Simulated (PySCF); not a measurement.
A GIAO shielding run with PySCF 2.14 (density fitting, non-relativistic, gas phase) on `C=C=CC(C)(F)F`, C$_{5}$H$_{6}$F$_{2}$:

```
$ OMP_NUM_THREADS=1 python probes_run.py task.json out

{"job": {"kind": "nmr", "xc": "PBE0", "basis": "STO-3G", "pop": true}, "charge": 0, "multiplicity": 1}
C      2.695918     0.198536     0.324536
C      1.502758     0.410668    -0.160574
C      0.305300     0.627486    -0.641086
C     -0.762433    -0.430686    -0.736595
C     -1.968288    -0.170621     0.130915
F     -0.243612    -1.643357    -0.423160
F     -1.172794    -0.503441    -2.036179
H      3.516991    -0.127565    -0.322467
H      2.907338     0.333445     1.390369
H      0.023391     1.622675    -1.004480
H     -2.703379    -0.970868    -0.034805
H     -1.674329    -0.156108     1.188491
H     -2.422600     0.794301    -0.130736
```

Hardware: 1 thread of an Arm Neoverse V2, shared host. The job also computes population analyses, field gradients.

Problem. How large is the calculation?

Solution. 54 electrons, 41 basis functions and 637 auxiliary functions.

Problem. How long does it take, and how much memory does it need?

Solution. 3.2 s of wall time, with 12 SCF cycles and 4 response iterations; peak memory 0.4 GiB. Times on a shared host scatter by some tens of per cent.

Problem. And these other runs on the same molecule and hardware: GIAO shielding at B97-2/pcSseg-1; GIAO shielding at BLYP/pcSseg-1; GIAO shielding at BP86/pcSseg-1; GIAO shielding at KT3/pcSseg-1; GIAO shielding at LDA/pcSseg-1; GIAO shielding at OPBE/pcSseg-1?

Solution. B97-2/pcSseg-1: 149 functions, 12 s; BLYP/pcSseg-1: 149 functions, 16 s; BP86/pcSseg-1: 149 functions, 16 s; KT3/pcSseg-1: 149 functions, 17 s; LDA/pcSseg-1: 149 functions, 14 s; OPBE/pcSseg-1: 149 functions, 18 s.
